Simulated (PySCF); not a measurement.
The aim was a calculation of C2H5N, charge +1, doublet, geometry from GFN2-xTB (a state made from the parent by changing its charge; the spin is typed, not shown lowest) with PySCF with PBE0/cc-pVDZ, IEF-PCM(water).

Here is a job for PySCF.
```python
from pyscf import gto, scf, dft, solvent

mol = gto.M(
    atom='''
C     1.200169   -0.261691    0.052709
N    -0.072601    0.196709    0.076552
C    -1.276887    0.169284   -0.103938
H     1.826767    0.421133   -0.535204
H     1.590322   -0.320013    1.076536
H     1.287995   -1.267716   -0.399087
H    -1.828029   -0.670797   -0.550905
H    -1.908543    1.014873    0.180167
''',
    basis='cc-pvdz',
    charge=1,
    spin=1,
    verbose=4,
)

mf = dft.UKS(mol)
mf.xc = 'pbe0'
mf.PCM()
mf.kernel()
```

It wrote (shortened):

```
PySCF version 2.14.0

[INPUT] verbose = 4
[INPUT] num. atoms = 8
[INPUT] num. electrons = 23
[INPUT] charge = 1
[INPUT] spin (= nelec alpha-beta = 2S) = 1
[INPUT] symmetry False subgroup None
[INPUT] Mole.unit = angstrom
[INPUT] Symbol           X                Y                Z      unit          X                Y                Z       unit  Magmom
[INPUT]  1 C      1.200169000000  -0.261691000000   0.052709000000 AA    2.267990713193  -0.494524319264   0.099605574300 Bohr   0.0
[INPUT]  2 N     -0.072601000000   0.196709000000   0.076552000000 AA   -0.137196006370   0.371726136237   0.144662314288 Bohr   0.0
[INPUT]  3 C     -1.276887000000   0.169284000000  -0.103938000000 AA   -2.412966722018   0.319900397271  -0.196414353935 Bohr   0.0
[INPUT]  4 H      1.826767000000   0.421133000000  -0.535204000000 AA    3.452089323393   0.795826032016  -1.011388980772 Bohr   0.0
[INPUT]  5 H      1.590322000000  -0.320013000000   1.076536000000 AA    3.005273029871  -0.604736926300   2.034358203235 Bohr   0.0
[INPUT]  6 H      1.287995000000  -1.267716000000  -0.399087000000 AA    2.433957799809  -2.395636043729  -0.754165129874 Bohr   0.0
[INPUT]  7 H     -1.828029000000  -0.670797000000  -0.550905000000 AA   -3.454474157763  -1.267622615180  -1.041059570654 Bohr   0.0
[INPUT]  8 H     -1.908543000000   1.014873000000   0.180167000000 AA   -3.606623566956   1.917832021216   0.340466286685 Bohr   0.0

nuclear repulsion = 72.9093107481797
number of shells = 30
number of NR pGTOs = 113
number of NR cGTOs = 67
basis = cc-pvdz
ecp = {}

******** <class 'pyscf.dft.uks.UKS'> ********
method = UKS
initial guess = minao
damping factor = 0
level_shift factor = 0
DIIS = <class 'pyscf.scf.diis.CDIIS'>
diis_start_cycle = 1
diis_space = 8
diis_damp = 0
SCF conv_tol = 1e-09
SCF conv_tol_grad = None
SCF max_cycles = 50
direct_scf = True
direct_scf_tol = 1e-13
number electrons alpha = 12  beta = 11
XC library pyscf.dft.libxc version 7.1.2
    S. Lehtola, C. Steigemann, M. J. T. Oliveira, and M. A. L. Marques,  SoftwareX 7, 1–5 (2018)
XC functionals = pbe0
    C. Adamo and V. Barone,  J. Chem. Phys. 110, 6158 (1999)
    M. Ernzerhof and G. E. Scuseria,  J. Chem. Phys. 110, 5029 (1999)
radial grids:
    Treutler-Ahlrichs [JCP 102, 346 (1995); DOI:10.1063/1.469408] (M4) radial grids

becke partition: Becke, JCP 88, 2547 (1988); DOI:10.1063/1.454033
pruning grids: <function nwchem_prune>
grids dens level: 3
symmetrized grids: False
atomic radii adjust function: <function treutler_atomic_radii_adjust>
small_rho_cutoff = 0
Set gradient conv threshold to 3.16228e-05
tot grids = 91184
init E= -134.109944237142

cycle= 1 E= -133.435753164235  delta_E= 0.674  |g|= 0.167  |ddm|= 1.77
cycle= 2 E= -133.438060858305  delta_E= -0.00231  |g|= 0.187  |ddm|= 0.343
cycle= 3 E= -133.453311865603  delta_E= -0.0153  |g|= 0.0546  |ddm|= 0.134
cycle= 4 E= -133.454513537722  delta_E= -0.0012  |g|= 0.0249  |ddm|= 0.0528
cycle= 5 E= -133.454912610871  delta_E= -0.000399  |g|= 0.00659  |ddm|= 0.0236
cycle= 6 E= -133.454964993856  delta_E= -5.24e-05  |g|= 0.0034  |ddm|= 0.00943
cycle= 7 E= -133.454987031004  delta_E= -2.2e-05  |g|= 0.00146  |ddm|= 0.00685
cycle= 8 E= -133.454995102654  delta_E= -8.07e-06  |g|= 0.000629  |ddm|= 0.00546
cycle= 9 E= -133.454996494307  delta_E= -1.39e-06  |g|= 0.000137  |ddm|= 0.00279
cycle= 10 E= -133.454996539898  delta_E= -4.56e-08  |g|= 3.7e-05  |ddm|= 0.000491
cycle= 11 E= -133.454996541436  delta_E= -1.54e-09  |g|= 1.2e-05  |ddm|= 7.88e-05
cycle= 12 E= -133.454996541518  delta_E= -8.16e-11  |g|= 9.08e-06  |ddm|= 1.79e-05
Extra cycle  E= -133.454996541494  delta_E= 2.37e-11  |g|= 1.26e-05  |ddm|= 1.44e-05
converged SCF energy = -133.454996541494  <S^2> = 0.76075468  2S+1 = 2.0107259
```

**Question.** Diagnose this run.

**Answer.** mf.PCM() returns a new object, which wasn't kept. The run ends without an error, but with the wrong result: -133.45500 Eh against -133.55628 Eh for the correct input (63.6 kcal/mol). Mend: mf = mf.PCM().
```diff
 mf.xc = 'pbe0'
-mf.PCM()
+mf = mf.PCM()
+mf.with_solvent.method = 'IEF-PCM'
+mf.with_solvent.eps = 78.3553
 mf.kernel()
```
